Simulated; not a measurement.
Species: the radon ion Rn61+. Configuration: [Ar] 3d7. Calculated with a radial shooting solver on a logarithmic mesh with Libxc functionals: Dirac Kohn-Sham, LDA (Slater exchange, Perdew-Zunger correlation), spin-unpolarised, spherical densities, finite nucleus; open shells fill j = l - 1/2 first; Fermi nuclear charge, rms radius 5.6915 fm. Some entries of the table are withheld. Estimate them.

orbital  occ.  eigenvalue (eV)  <1/r> (bohr^-1)
1s1/2       2        -102398.0            109.1
2s1/2       2        -21899.61            27.33
2p1/2       2        -21265.78              (1)
2p3/2       4        -18495.14              (2)
3s1/2       2        -8072.892            10.38
3p1/2       2              (3)            10.29
3p3/2       4              (4)            8.671
3d3/2       4        -6712.339            8.545
3d5/2       3        -6565.019            8.197
4s1/2       0              (5)            5.211
4p1/2       0        -3990.732            5.152
4p3/2       0        -3740.972            4.560

Answer. 
(1) 2p1/2 <1/r> (bohr^-1): 27.29
(2) 2p3/2 <1/r> (bohr^-1): 21.17
(3) 3p1/2 eigenvalue (eV): -7803.134
(4) 3p3/2 eigenvalue (eV): -7123.495
(5) 4s1/2 eigenvalue (eV): -4108.079

Run time: the calculation behind this took 0.08 s (wall time) on one thread (processor not recorded).
